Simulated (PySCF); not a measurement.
Computed IR spectrum (relative IR intensity) of a molecule C3H5F3O. The structure is a stationary point at PBE-D3(BJ)/def2-SVP. One conformer was computed; it need not be the lowest. Computed with PBE-D3(BJ)/def2-SVP (PySCF). No scaling factor is applied to the harmonic values.

ν (cm⁻¹): 946 (vw), 1073 (w), 1092 (vw), 1133 (s), 1219 (s), 1267 (vs), 1338 (w), 1388 (w), 2970 (w), 3025 (vw), 3085 (vw) (against the strongest line: vs over 80 %, s over 45 %, m over 15 %, w over 4 %, vw less)

Task: Pick the molecule that these values belong to.
(A) CCOC(F)(F)F
(B) OC[C@H](F)C(F)F
(C) COCC(F)(F)F
(D) OCCC(F)(F)F

Result: A, CCOC(F)(F)F
